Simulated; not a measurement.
`C#[C][Ga]([F])[Cl]` + `O=C/C=C\O` → `[F][Ga-]1([Cl])[O]C=CC=[O+]1` + `C#C` at 298.15 K and 1 bar (ligand exchange at a Ga–C bond).

Calculated with an electronic-structure code (gas phase, PBE0-D4/def2-TZVP geometries, no zero-point term in ΔE). CCSD(T)/CBS is the MP2 limit (def2-TZVPP, def2-QZVPP) plus CCSD(T) − MP2 in def2-TZVPP, frozen cores. This one scheme is used for every species. For Ga outer-core shells are correlated without core-valence functions, which leaves a few kJ/mol of doubt a bond. Scalar relativity is left out up to krypton. One conformer a species, not always the lowest.

| species | CCSD(T)/CBS energy (Eh) | H − E (kJ/mol) | S (J/(mol·K)) |
| --- | --- | --- | --- |
| `C#[C][Ga]([F])[Cl]` | -2560.25724 | 77.8 | 349.1 |
| `O=C/C=C\O` | -266.88308 | 192.4 | 289.0 |
| `[F][Ga-]1([Cl])[O]C=CC=[O+]1` | -2749.96297 | 188.6 | 397.4 |
| `C#C` | -77.22717 | 80.8 | 200.2 |

H − E and S are ideal-gas, rigid-rotor, harmonic terms from PBE0-D4/def2-TZVP, for one conformer and one mirror image of each species. 1 Eh = 2625.50 kJ/mol, R = 8.31446 J/(mol·K).

Q: By hand: ΔE, ΔH, ΔS and ΔG.

A: ΔE = (-2749.96297) + (-77.22717) − (-2560.25724) − (-266.88308) = -0.04982 Eh = -130.8 kJ/mol. Δ(H − E) = 188.6 + 80.8 − 77.8 − 192.4 = -0.8, so ΔH = -131.6 kJ/mol. ΔS = 397.4 + 200.2 − 349.1 − 289.0 = -40.5 J/(mol·K). ΔG = -131.6 − 298.15 × (-40.5)/1000 = -119.5 kJ/mol.

Q: By hand: the equilibrium constant, and the temperature at which ΔG would vanish if ΔH and ΔS stayed fixed.

A: log₁₀ K = −ΔG/(RT ln 10) = 20.9. ΔG = 0 at ΔH/ΔS = 3249 K, far beyond where these terms or the molecules hold.

ΔH outweighs TΔS. A doubt of 5 kJ/mol in ΔE shifts log₁₀ K by 0.9 here. Other conformers and mirror images would add mixing entropy, several J/(mol·K) or more a flexible species. Modes under 60 cm⁻¹, often nearly free rotors, make the harmonic entropy too high. These are equilibria of isolated gas molecules and say nothing of rates. Largest T1 diagnostic: 0.018 (customary marks: 0.02 for closed shells, 0.045 for open ones).

Wall times of runs on species here (4 to 11 atoms): PBE0-D4/def2-TZVPP single point (4 runs), 0.4 to 9.5 s each on 2 to 4 threads, plus one NVIDIA H100 GPU for one of the runs; PBE0-D4/def2-TZVP vibrational analysis (4 runs), 6 s to 4.3 min each on 2 to 4 threads, plus one NVIDIA H100 GPU for one of the runs. The processor was AMD EPYC 7R13 (where recorded). Some hosts and some GPUs were shared with other jobs. The program was a development build.
